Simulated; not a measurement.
All-electron atom: the radium ion Ra4.75+ in [Hg] 6p(up 2, down 1.25) (fractional occupations, a model configuration).

Method: scalar-relativistic Kohn-Sham, SCAN, spin-polarised, spherical densities, finite nucleus; meta-GGA in the generalised Kohn-Sham scheme; Fermi nuclear charge, rms radius 5.7211 fm; computed with a radial shooting solver on a logarithmic mesh with Libxc functionals.

Energy parts (eV):
part                       energy
total                  -679245.80
kinetic                 784499.38
electron-nucleus      -1703658.86
Hartree                 251784.63
exchange-correlation    -11870.95

Orbitals (lengths in bohr, moments of r in powers of bohr; r(max) is where P^2 peaks):
orbital,occ.,eigenvalue (eV),r(max),<r^4>
1s up,1,-104286.0,0.008783,2.476e-07
1s down,1,-104285.9,0.008783,2.476e-07
2s up,1,-19239.67,0.05162,0.00003459
2s down,1,-19239.65,0.05162,0.00003459
2p up,3,-16221.53,0.04363,0.00003026
2p down,3,-16221.50,0.04363,0.00003026
3s up,1,-4823.920,0.1457,0.001224
3s down,1,-4823.899,0.1457,0.001224
3p up,3,-3971.986,0.1474,0.001420
3p down,3,-3971.961,0.1474,0.001420
3d up,5,-3178.256,0.1205,0.001096
3d down,5,-3178.228,0.1205,0.001096
4s up,1,-1227.505,0.3259,0.02542
4s down,1,-1227.476,0.3259,0.02542
4p up,3,-947.5680,0.3460,0.03468
4p down,3,-947.5423,0.3460,0.03468
4d up,5,-646.8269,0.3501,0.04475
4d down,5,-646.7904,0.3501,0.04475
4f up,7,-323.0394,0.3084,0.05760
4f down,7,-322.9883,0.3084,0.05759
5s up,1,-293.5432,0.6891,0.5058
5s down,1,-293.5273,0.6891,0.5065
5p down,3,-210.0437,0.7654,0.8340
5p up,3,-210.0212,0.7650,0.8356
5d up,5,-117.3715,0.8763,1.894
5d down,5,-117.3141,0.8766,1.866
6s up,1,-80.0897,1.494,11.83
6s down,1,-78.8976,1.486,11.51
6p up,2,-59.1979,1.760,22.23
6p down,1.25,-58.0484,1.754,22.80

The highest occupied level is 6p down at -58.048 eV. Summed over all electrons, <r^2> = 41.51 bohr^2, which gives a Langevin (diamagnetic) susceptibility term of -32.9 x 10^-6 cm^3/mol. The density falls to 0.001 e/bohr^3 at r = 3.42 bohr. The electron density at the nucleus is 4.846e+06 e/bohr^3 (large components only).

Run time: the calculation behind this took 0.46 s of wall time on one thread (processor not recorded).
